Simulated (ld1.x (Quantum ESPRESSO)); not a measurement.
Pseudopotential generation for lanthanum: RRKJ, PBE, fully relativistic.

* Element: La
* Generator: ld1.x (Quantum ESPRESSO) 7.5
* Type: norm-conserving RRKJ (Kleinman–Bylander form)
* Functional: PBE
* Relativity: fully relativistic
* Frozen core: [Kr] 4d10
* Valence charge: 11
* Reference configuration: 4f0 5s2 5p6 5d0 6s0 6p0 (charge +3)
* Partial waves: 5s (bound): rc 2.30 bohr; 5p (bound): rc 2.55 bohr; 5d (bound, empty): rc 3.45 bohr; 4f (bound, empty): rc 1.50 bohr
* Local potential: all-electron potential smoothed inside 2.60 bohr (lloc = -1)
* Core correction: Bessel-smoothed model core inside 0.80 bohr

Open shells are filled in proportion to 2j + 1 (rel_dist='average').

Results:

* Ghost test: no extra level below or beside the all-electron valence levels (s, p1/2, p3/2, d3/2, d5/2, f5/2, f7/2 tested) (spherical-Bessel basis up to 400 Ry, 20 bohr box)
* Largest excitation error: -281 meV (all-electron minus pseudo) for 4f0 5s2 5p6 5d0 6s2 6p1, out of 7 test configurations

Generation and tests took about 2.7 s on one core of a shared server CPU.
